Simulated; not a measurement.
Values are calculated unless marked as measured or tabulated.
Ionisation ladder of tin, from Sn XXIII to Sn XLIV. Each ion is in the ground configuration listed by NIST, and IE = E(next ion) - E(this ion). Code: a radial shooting solver on a logarithmic mesh with Libxc functionals. Model: scalar-relativistic Kohn-Sham, BLYP, spin-polarised, spherical densities, finite nucleus; open shells are filled with parallel spins first (spin-orbit coupling, left out, can overturn this in heavy ions); Fermi nuclear charge, rms radius 4.6519 fm.

species     configuration  IE, Delta-SCF (eV)  -e(HOMO) (eV)     HOMO  <r> HOMO (bohr)  IE, NIST (eV)       kind  error (eV)
Sn XXIII        [Ar] 3d10              1130.9         1096.4       3d            0.305           1127     theory        +3.9
Sn XXIV          [Ar] 3d9              1201.4         1166.2  3d down            0.301           1195     theory        +6.4
Sn XXV           [Ar] 3d8              1273.2         1237.4  3d down            0.297           1269     theory        +4.2
Sn XXVI          [Ar] 3d7              1346.2         1309.9  3d down            0.293           1347     theory        -0.8
Sn XXVII         [Ar] 3d6              1420.2         1383.4  3d down            0.289           1421     theory        -0.8
Sn XXVIII        [Ar] 3d5              1517.4         1478.8    3d up            0.284           1508     theory        +9.4
Sn XXIX          [Ar] 3d4              1596.2         1557.0    3d up            0.280           1596     theory        +0.2
Sn XXX           [Ar] 3d3              1676.2         1636.4    3d up            0.277           1676     theory        +0.2
Sn XXXI          [Ar] 3d2              1757.2         1717.0    3d up            0.274           1763     theory        -5.8
Sn XXXII         [Ar] 3d1              1839.2         1798.5    3d up            0.271           1844     theory        -4.8
Sn XXXIII            [Ar]              2094.8         2058.9       3p            0.301           2074  semi-emp.       +20.8
Sn XXXIV     [Ne] 3s2 3p5              2167.8         2132.1  3p down            0.299           2142  semi-emp.       +25.7
Sn XXXV      [Ne] 3s2 3p4              2240.2         2204.9  3p down            0.297           2227  semi-emp.       +13.2
Sn XXXVI     [Ne] 3s2 3p3              2336.3         2298.8    3p up            0.294           2326  semi-emp.       +10.3
Sn XXXVII    [Ne] 3s2 3p2              2412.3         2375.0    3p up            0.292           2443  semi-emp.       -30.7
Sn XXXVIII   [Ne] 3s2 3p1              2487.3         2450.7    3p up            0.290           2499  semi-emp.       -11.7
Sn XXXIX         [Ne] 3s2              2688.1         2655.6       3s            0.298           2687  semi-emp.        +1.1
Sn XL            [Ne] 3s1              2770.5         2736.9    3s up            0.296         2762.5  semi-emp.        +8.0
Sn XLI               [Ne]              6495.9         6393.9       2p            0.107           6421  semi-emp.       +74.9
Sn XLII      [He] 2s2 2p5              6703.2         6601.7  2p down            0.106           6631  semi-emp.       +72.2
Sn XLIII     [He] 2s2 2p4              6907.6         6808.0  2p down            0.105           6859  semi-emp.       +48.6
Sn XLIV      [He] 2s2 2p3              7186.6         7079.5    2p up            0.104           7080  semi-emp.      +106.6

Reference values: NIST Atomic Spectra Database (exp. = measured, semi-emp. = semi-empirical, theory = theoretical value adopted there). The ionisation energy per charge of the ion left behind rises most, in proportion, at Sn XLI ([Ne]), from 69.262 to 158.44 eV. Against the entries that are not theoretical the mean signed error is +0.5 % and the largest +1.5 %. Open shells are spherical and high-spin; term and fine-structure splittings are not resolved. Spin-orbit splitting is averaged out at the scalar-relativistic level.

Time and hardware: 23 timed runs behind this needed 0.1 to 0.2 s of wall time each (median 0.16 s), on one thread (processor not recorded).
